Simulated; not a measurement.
The bohrium ion Bh3+, 104 electrons, occupied as [Rn] 5f14 6d4 (the NIST ground configuration). Method: scalar-relativistic Kohn-Sham, r2SCAN, spin-unpolarised, spherical densities, finite nucleus; meta-GGA in the generalised Kohn-Sham scheme; Fermi nuclear charge, rms radius 5.97 fm (estimated from 0.836 A^(1/3) + 0.57 fm); computed with a radial shooting solver on a logarithmic mesh with Libxc functionals.

Normalised radial functions P(r) = r R(r), r in bohr:

r	5p
0.0008558	0.0086
0.0009963	0.0109
0.00116	0.0138
0.00135	0.0174
0.001572	0.0219
0.001815	0.0272
0.002113	0.0342
0.00246	0.0429
0.002864	0.0537
0.003334	0.0671
0.003882	0.0835
0.004483	0.1023
0.005219	0.1263
0.006075	0.1549
0.007073	0.1886
0.008234	0.2275
0.009585	0.2713
0.01107	0.3167
0.01289	0.3667
0.015	0.4158
0.01747	0.4592
0.02033	0.4902
0.02348	0.5004
0.02734	0.4815
0.03182	0.4222
0.03705	0.3145
0.04313	0.1558
0.05021	-0.0468
0.05799	-0.2613
0.06751	-0.4773
0.07859	-0.6345
0.09149	-0.6789
0.1065	-0.5674
0.124	-0.2891
0.1432	0.0925
0.1667	0.5277
0.1941	0.8609
0.2259	0.9549
0.263	0.7303
0.3038	0.2444
0.3536	-0.4303
0.4117	-1.0760
0.4793	-1.5034
0.5579	-1.6114
0.6495	-1.4251
0.7501	-1.0878
0.8733	-0.7018
1.017	-0.3871
1.184	-0.1816
1.378	-0.0716
1.604	-0.0234
1.852	-0.0066
2.157	-0.0014
2.511	-0.0002
2.923	0.0000
3.402	0.0000
3.961	0.0000
4.574	0.0000
5.325	0.0000
6.2	0.0000

5p: eigenvalue -425.84 eV, 3 radial nodes at r = 0.0486, 0.139, 0.322 bohr, <r> = 0.570 bohr, 90 % of the charge inside 0.808 bohr.

Time and hardware: the run behind this took 0.15 s (wall time) on one thread (processor not recorded).
